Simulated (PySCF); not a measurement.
# Dipole response of At+ (astatine, charge +1)

[Xe] 4f14 5d10 6s2 6p4, high-spin 3P determinant. Calculation: PySCF 2.14, in aug-cc-pwCVTZ-PP with ECP60MDF; a scalar-relativistic core potential. Coupled (time-dependent) response in atomic units; α is the mean over directions.

```csv
method,mean α (bohr³),"α xx, yy, zz",C₆ (like pair),S(−4)
UHF,23.62,"22.76, 25.35, 22.76",236.8,96.42
PBE,24.60,"23.52, 26.76, 23.52",247.0,111.3
PBE0,24.04,"23.04, 26.05, 23.04",240.9,103.3
```

S(−4) is the Cauchy moment in α(ω) = α(0) + S(−4) ω² + …

Spin-orbit coupling is absent.

α(iu) at PBE0:

| u (hartree) | α(iu) (bohr³) |
| --- | --- |
| 0 | 24.04 |
| 0.0500 | 23.79 |
| 0.100 | 23.06 |
| 0.200 | 20.64 |
| 0.300 | 17.73 |
| 0.500 | 12.63 |
| 0.750 | 8.560 |
| 1.00 | 6.197 |
| 1.50 | 3.799 |
| 2.00 | 2.644 |
| 3.00 | 1.539 |
| 5.00 | 0.7166 |

A single London oscillator, α(iu) = α/(1 + u²/ω²), gives C₆ = (3/4) ω α². Matching the computed C₆ needs ω = 4 × 240.9 / (3 × 24.04²) = 0.556 hartree.

For an ion, C₆ is the dispersion term alone; charge-induced terms of lower order in 1/R come first.

The components differ because the open shell of this determinant is not spherical; for a pure term their mean is the scalar polarisability.

Energies and moments cover only the electrons outside the core potential. Spin-orbit coupling is strong in this species (close to jj coupling), so the high-spin LS determinant is a model state, not a physical level.
